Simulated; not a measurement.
Q: The mean radii <r> (bohr) of the occupied orbitals of an atom or ion are listed with their occupations. All-electron calculation, scalar-relativistic Kohn-Sham, PBEsol, spin-polarised, spherical densities, finite nucleus; Fermi nuclear charge, rms radius of each element as measured or else 0.836 A^(1/3) + 0.57 fm. Program: a radial shooting solver on a logarithmic mesh with Libxc functionals.

orbital  occ.      <r>
1s up       1  0.01388
1s down     1  0.01388
2s up       1  0.05797
2s down     1  0.05793
2p up       3  0.05373
2p down     3  0.05369
3s up       1   0.1435
3s down     1   0.1437
3p up       3   0.1452
3p down     3   0.1454
3d up       3   0.1298

Name the element and its charge. Open shells, if any, are filled with parallel spins first.

A: Z = 91, protactinium, charge +70: Pa70+ in [Ar] 3d3. The 1s radius gives Z: for a bare nucleus <r> = (2 gamma + 1)/(2Z) with gamma = sqrt(1 - (Z/c)^2), 0.01371 bohr for Z = 91, and screening makes it slightly larger (0.01388 here). The occupations add up to 21, and the charge is Z minus that.

Time and hardware: the run behind this took 0.12 s of wall time on one thread (processor not recorded).
